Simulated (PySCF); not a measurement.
C4H7F3Ge.
Structure used (GFN2-xTB), in Å, numbered top down from 1:
```
atom  x, y, z in Å
C1     2.4312   -0.8401    0.0747
C2     1.1481   -0.8409   -0.2381
C3     0.4535    0.2843   -0.9308
Ge4   -0.7556    1.2446    0.3242
C5    -2.0259   -0.1084    1.0945
F6    -2.5633   -0.9017    0.1466
F7    -3.0585    0.4611    1.7414
F8    -1.4294   -0.9287    1.9791
H9     3.0738   -0.0099   -0.1705
H10    2.8922   -1.6730    0.5765
H11    0.5265   -1.6902    0.0168
H12    1.1762    0.9893   -1.3415
H13   -0.1599   -0.0980   -1.7508
H14   -0.0722    1.8410    1.5203
H15   -1.6412    2.2786   -0.3161
```

Vertical excitations from PySCF (density fitting, frozen core in the response, grid level 2 and gas phase unless stated; continuum runs use non-equilibrium linear response for the excitations) on a GFN2-xTB geometry. Reference run:

| settings | S1, eV (f) | S2, eV (f) | S3, eV (f) | S4, eV (f) | S5, eV (f) | S6, eV (f) | T1, eV (Tamm–Dancoff) | mean α (au) |
| --- | --- | --- | --- | --- | --- | --- | --- | --- |
| PBE0/def2-SVPD, full TDDFT, 6 singlets | 6.58 (0.232) | 6.82 (0.136) | 7.18 (0.093) | 7.39 (0.030) | 7.74 (0.048) | 7.80 (0.004) | 4.27 | 82.7 |

Question: What do these settings give: HF/def2-SVPD, IEF-PCM methanol, CIS, 6 singlets?

Answer: 
| settings | S1, eV (f) | S2, eV (f) | S3, eV (f) | S4, eV (f) | S5, eV (f) | S6, eV (f) | T1, eV (Tamm–Dancoff) | mean α (au) |
| --- | --- | --- | --- | --- | --- | --- | --- | --- |
| HF/def2-SVPD, IEF-PCM methanol, CIS, 6 singlets | 7.32 (0.734) | 7.58 (0.054) | 8.37 (0.021) | 8.66 (0.079) | 8.87 (0.124) | 9.05 (0.019) | 3.80 | 100.8 |

S1 moves by +0.74 eV; functional, environment and response scheme change together, so the shift can't be laid on one. States are counted by energy in each run and needn't keep their character from row to row.

Question: Which orbital pairs make up S1 in each run, and how does it sit against the orbital gap?

Answer: 
```json
{"settings": "PBE0/def2-SVPD, full TDDFT, 6 singlets", "S1 configurations (weight)": "H→L 0.70, H→L+1 0.26", "S1 (eV)": "6.58", "orbital gap (eV)": "7.22", "S1 − gap (eV)": "-0.64"}
{"settings": "HF/def2-SVPD, IEF-PCM methanol, CIS, 6 singlets", "S1 configurations (weight)": "H→L+4 0.38, H→L+1 0.19, H→L+3 0.10", "S1 (eV)": "7.32", "orbital gap (eV)": "12.09", "S1 − gap (eV)": "-4.77"}
```

The structure is a single GFN2-xTB conformer; no vibrational corrections. The PBE0/def2-SVPD calculation is non-relativistic and has no spin–orbit coupling, an omission that weighs most on germanium.

Run times: of two timed runs behind this (inputs of 15 atoms), the shorter took 37 s of wall time and the longer 90 s, on one thread of Arm Neoverse N1. Among them: TDDFT PBE0/def2-SVPD, 90 s. The hosts were shared with other jobs, which can slow a run.
